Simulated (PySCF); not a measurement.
An unknown is described by computed data only.

Formula: C5H4O3.

- 13C NMR: chemical shifts (computed TMS as zero) by class: 169.8 (1 C), 158.2 (1 C), 157.2 (1 C), 134.1 (1 C), 123.1 (1 C) ppm [GIAO CAM-B3LYP/pcSseg-2]
- 1H NMR: chemical shifts (computed TMS as zero) by class: 7.72 (1 H), 7.60 (1 H), 6.75 (1 H), 5.91 (1 H) ppm [GIAO CAM-B3LYP/pcSseg-2]
- Rotational structure: rotational constants A, B, C: 5.292, 1.643, 1.254 GHz [PBE0-D3(BJ)/def2-SVP]
- Polarisability: 68.7 au [CAM-B3LYP/def2-SVPD]
- Triplet: lowest triplet excitation (Tamm–Dancoff): 3.46 eV [TDA CAM-B3LYP/def2-SVPD]
- Dipole: 2.18 D [CAM-B3LYP/def2-SVPD]
- Valence photoelectron: vertical ionisation energy: 9.33 eV [ΔSCF CAM-B3LYP/def2-SVPD]

The electronic properties come from PySCF, for the isolated species, density fitting. Levels stand in brackets. Geometry: PBE0-D3(BJ)/def2-SVP, one conformer, isolated molecule. NMR classes are plain means over equivalent atoms (diastereotopic ones count apart unless rotation or inversion swaps them), as if these changed places fast.

Question: What is the compound? Reason from the data.

Answer: Numbering: `[O:1]=[C:2]([OH:3])[c:4]1[cH:5][cH:6][cH:7][o:8]1`. Its formula, C5H4O3, gives 4 degrees of unsaturation: 1 ring and 3 π bonds in the structure found (Kekulé form). 5 carbons fall into 5 classes; from least to most shielded: carboxylic acid carbon [C2] (169.8 ppm), aromatic CH next to a ring oxygen [C7] (158.2 ppm), substituted aromatic carbon [C4] (157.2 ppm), aromatic CH carbon [C5] (134.1 ppm), aromatic CH carbon [C6] (123.1 ppm). Hydrogen classes from least to most shielded: 1 H on an aromatic CH carbon, C5 (7.72 ppm), 1 H on an aromatic CH next to a ring oxygen, C7 (7.60 ppm), 1 H on an aromatic CH carbon, C6 (6.75 ppm), 1 H on an acid hydroxyl oxygen, O3 (5.91 ppm). The first electron is taken from the HOMO, whose largest Löwdin shares are 0.26 on the substituted aromatic carbon, 0.25 on the aromatic CH next to a ring oxygen, 0.14 on an aromatic CH carbon and 0.12 on an aromatic CH carbon. The optimised geometry has point group Cs and is an asymmetric top. Structure: `O=C(O)c1ccco1`. The assignments are read from this structure; whether some other isomer fits the data as well wasn't checked.

Conformer computed: `[O:1]=[C:2]([OH:3])[c:4]1[cH:5][cH:6][cH:7][o:8]1`: O1–C2–C4–C5 1°, H–O3–C2–O1 0°.

Wall times with 12 atoms in the input: PBE0-D3(BJ)/def2-SVP geometry optimisation, 46 s; CAM-B3LYP/pcSseg-2 NMR shielding, 58 s; TDDFT CAM-B3LYP/def2-SVPD, 69 s. They ran on one thread (processor not recorded). The times give a sense of scale, and aren't a controlled comparison.
